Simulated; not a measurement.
Values are calculated unless marked as measured or tabulated.
Rh+, configuration [Ar] 3d10 4s2 4p4 4d8 5p2 (not the ground configuration).

Level of theory: scalar-relativistic Kohn-Sham, PBE, spin-polarised, spherical densities, finite nucleus; open shells are filled with parallel spins first (spin-orbit coupling, left out, can overturn this in heavy ions); Fermi nuclear charge, rms radius 4.4945 fm (a radial shooting solver on a logarithmic mesh with Libxc functionals).

Energy parts (hartree):
| part | energy |
|---|---|
| total | -4779.75014 |
| kinetic | 4950.08302 |
| electron-nucleus | -11502.97259 |
| Hartree | 1910.81620 |
| exchange-correlation | -137.67677 |

Orbitals (lengths in bohr, moments of r in powers of bohr; <r^-3> diverges for s and p1/2):
orbital,occ.,eigenvalue (hartree),<r^-3>
1s up,1,-847.6109,-
1s down,1,-847.5937,-
2s up,1,-123.6552,-
2s down,1,-123.6310,-
2p up,3,-110.9247,3246
2p down,3,-110.8977,3246
3s up,1,-22.83281,-
3s down,1,-22.80765,-
3p up,3,-18.64607,565.3
3p down,3,-18.61745,565.1
3d up,5,-11.94853,76.57
3d down,5,-11.91448,76.62
4s up,1,-3.88559,-
4s down,1,-3.73274,-
4p up,3,-2.68090,93.56
4p down,1,-2.53126,93.11
4d up,5,-0.94288,8.170
4d down,3,-0.81214,7.863
5s up,0,-0.59222,-
5s down,0,-0.51272,-
5p up,2,-0.37048,8.683
5p down,0,-0.29619,8.405

The highest occupied level is 5p up at -10.081 eV. The configuration is held as typed, so some empty levels lie below it. The spin density at the nucleus is -1.568 e/bohr^3 (1s -1.426, 2s -0.413, 3s 0.774, 4s -0.503).

The calculation behind this took 0.21 s (wall time) on one thread (processor not recorded).
